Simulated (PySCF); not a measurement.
Structure problem from calculated spectra and properties.

Formula: C7H19NSn.

| Item | Value |
| --- | --- |
| NMR, other nuclei | isotropic shieldings of nuclei other than C and H, by class: 214 (1 N) ppm [GIAO PBE0/pcSseg-1 (def2-TZVP on Sn)] |
| Rotational structure | rotational constants A, B, C: 1.262, 0.785, 0.641 GHz [PBE0-D3(BJ)/def2-SVP] |
| 13C NMR | chemical shifts (computed TMS as zero) by class: 43.5 (2 C), 16.7 (2 C), -6.7 (3 C) ppm [GIAO PBE0/pcSseg-1 (def2-TZVP on Sn)] |
| 1H NMR | chemical shifts (computed TMS as zero) by class: 2.77 (4 H), 0.92 (6 H), 0.11 (9 H) ppm [GIAO PBE0/pcSseg-1 (def2-TZVP on Sn)] |
| Triplet | lowest triplet excitation (Tamm–Dancoff): 4.38 eV [TDA B3LYP/def2-SVPD] |
| Dipole | 0.76 D [B3LYP/def2-SVPD] |
| Polarisability | 137.8 au [B3LYP/def2-SVPD] |
| UV, first state | lowest singlet excitation: 4.49 eV (276 nm, f = 0.020) [TDDFT B3LYP/def2-SVPD] |

The electronic properties come from PySCF, for the isolated species, density fitting. Levels stand in brackets. NMR shifts are as computed; neighbouring signals can stand in another order in a measured spectrum. One conformer (not necessarily the lowest) at the PBE0-D3(BJ)/def2-SVP geometry, without solvent, vibrations or thermal averaging. Atoms past krypton carry effective core potentials; spin–orbit coupling is left out. NMR values are class means; diastereotopic atoms form classes of their own.

**Question.** Give a SMILES that accounts for the data.

**Answer.** 7 carbons fall into 3 classes; from least to most shielded: carbon bonded to C, N and 2 H (43.5 ppm, 2 C), carbon bonded to C and 3 H (16.7 ppm, 2 C), carbon bonded to Sn and 3 H (-6.7 ppm, 3 C, up to 3.4 ppm apart in this geometry). Hydrogen classes from least to most shielded: 4 H on 2 like atoms (carbon bonded to C, N and 2 H) (2.77 ppm, a mean of values up to 0.5 ppm apart in this geometry), 6 H on 2 like atoms (carbon bonded to C and 3 H) (0.92 ppm, a mean of values up to 1.1 ppm apart in this geometry), 9 H on 3 like atoms (carbon bonded to Sn and 3 H) (0.11 ppm, a mean of values up to 0.5 ppm apart in this geometry). The other shieldings belong to: 214 ppm, nitrogen bonded to 2 C and Sn. The optimised geometry has point group C1 and is an asymmetric top. Structure: SnMe3(NEt2) (`CC[N](CC)[Sn]([CH3])([CH3])[CH3]`). Computed isomers that give other values at the same levels: `CC(C)(C)[NH][Sn]([CH3])([CH3])[CH3]` (13C chemical shifts (computed TMS as zero) by class: 50.4 (1 C), 36.2 (3 C), -3.6 (3 C) ppm). The assignments are read from this structure; whether some other isomer fits the data as well wasn't checked. NMR values of atoms bound to Sn lack the spin–orbit term that these neighbours bring.

Wall-clock times with 28 atoms in the input: PBE0/pcSseg-1 Sn:def2-TZVP NMR shielding (2 runs), 42 to 51 s each; TDDFT B3LYP/def2-SVPD, 68 s; PBE0-D3(BJ)/def2-SVP geometry optimisation, 1.9 min. They ran on 2 threads of Intel Xeon 6975P-C. This isn't a like-for-like benchmark. The hosts were shared with other jobs, which can slow a run.
